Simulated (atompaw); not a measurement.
Building the PAW (atompaw) potential for Pb (Z = 82) (LDA (PW92), scalar-relativistic).

lead, PAW, made with atompaw 4.2.0.5 (LDA (PW92), scalar-relativistic). Core [Kr] 4d10 4f14, reference 5s2 5p6 5d10 6s2 6p2. Waves: 5s (bound): rc 1.40 bohr; 6s (bound): rc 1.20 bohr; 5p (bound): rc 1.70 bohr; 6p (bound): rc 1.90 bohr; 5d (bound): rc 1.35 bohr; 5d channel at 1.7 Ry: rc 1.90 bohr. Local part: troulliermartins scheme with l = 3 at -0.5 Ry, radius 1.70 bohr. Core correction: smooth core density matched at 1.30 bohr. Augmentation charge: besselshape compensation charge, radius 1.45 bohr; PAW radius 1.90 bohr; waves and projectors: custom polynom vanderbiltortho.

All-electron outer shells of the reference configuration (LDA (PW92), scalar-relativistic, ld1.x):

```
shell  level (eV)  outermost node (bohr)  outermost maximum (bohr)
   4d     -401.94                   0.19                      0.39
   5s     -144.43                   0.45                      0.78
   4f     -133.25                      –                      0.35
   5p      -85.96                   0.49                      0.88
   5d      -21.29                   0.52                      1.07
   6s      -12.32                   1.01                      1.95
   6p       -3.70                   1.18                      2.63
```

Q: Estimate the cutoffs (Ry, on a coarse ladder) from which the occupation-weighted sum of valence levels, in a spherical-Bessel basis at the reference potential, stays within 10 and 1 mRy of its value at 400 Ry.

A: 70 Ry and 90 Ry.

Q: What does a ghost test show?

A: No extra level below or beside the all-electron valence levels (s, p, d, f tested).

Q: Is the overlap operator S = 1 + Σ q|β⟩⟨β| positive definite (Bessel basis up to 400 Ry)?

A: Yes: its lowest eigenvalue is 0.36 (d channel).

Q: Which valence shell sets the plane-wave cutoff?

A: 5d: its level needs 70 Ry to come within 1 mRy, against 45 Ry for 5s.

Timing: the atompaw run behind this took 11 s on one thread (processor not recorded).
